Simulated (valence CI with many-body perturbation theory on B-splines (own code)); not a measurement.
## Mt86+: magnetic and hyperfine properties of the levels

Computed by valence CI with perturbative core correlation (CI+MBPT): five valence electrons over a frozen Dirac-Fock core [Ar], a basis of 7 s, 7 p, 8 d, 6 f, 4 g, 1 h functions for each j, with the one-electron correlation potential Σ1, the two-electron term Σ2, the three-electron term Σ3, Breit, model QED; selected CI, second order for the rest, scaled by the run's own slope (own B-spline code, finite nucleus).

No measured spectrum was set against this ion. As an estimate, large intervals hold to a few tenths of a per cent, small ones and those within an open d or f shell to about a per cent. Excitations out of the core, of the other parity, are not computed and may begin above about 427 eV (a cautious bound); beyond it only levels of the ground parity were kept, without lifetimes. Only levels of the ground parity were solved; by the run's estimate the other parity begins above the list, which can be wrong where configurations are misplaced.

A/g_I is the dipole constant over the nuclear g factor μ/I (μ in nuclear magnetons, uniformly magnetised nucleus), B/Q the quadrupole constant per barn. Both hold the static response of the core; the bare values leave it out. Large factors of s and p1/2 electrons are usually good to 5 to 10 %; those of open d and f shells near neutrality can be off by tens of per cent, and small factors of p3/2, d and f electrons come from cancelling terms and can be off by a factor of two or in sign, in half-filled shells by more. B is blank for J = 1/2, where it vanishes, and for nearly pure S terms. Energies count from the lowest level.

Levels are named by their leading jj configuration (3d3/2^4 stands for four electrons in 3d with j = 3/2), which in mixed levels can hold well under half, so a name can repeat and another be missing. Letters in brackets count levels of one name in rising energy.

```
                      Level  E (eV)      g  A/g_I (MHz)  A/g_I bare  B/Q (MHz/b)  B/Q bare
      (3d3/2^4 3d5/2) J=5/2    0.00  1.190       149000      154000       322000    319000
(3d3/2^3 3d5/2^2) J=5/2 [a]  418.42  1.285        79900       85300        92400     90900
   (3d3/2^3 3d5/2^2) J=11/2  432.39  1.067       229000      232000       -70500    -72900
(3d3/2^3 3d5/2^2) J=7/2 [a]  434.06  1.145       170000      174000       336000    335000
(3d3/2^3 3d5/2^2) J=3/2 [a]  439.95  1.072       235000      238000       283000    282000
    (3d3/2^3 3d5/2^2) J=9/2  444.91  1.106       200000      204000       359000    358000
(3d3/2^3 3d5/2^2) J=5/2 [b]  453.58  1.101       205000      209000       -41500    -41000
(3d3/2^3 3d5/2^2) J=7/2 [b]  459.76  1.038       250000      254000      -387000   -386000
    (3d3/2^3 3d5/2^2) J=1/2  465.38  1.642      -143000     -133000                       
(3d3/2^3 3d5/2^2) J=3/2 [b]  495.62  0.801       409000      409000      -411000   -410000
    (3d3/2^2 3d5/2^3) J=5/2  851.69  1.327        41200       46700         6350      6370
```

Time and hardware: the calculation behind this took 35 s on one thread of Intel Xeon at 2.3 GHz. The host was shared, so the time is rough.
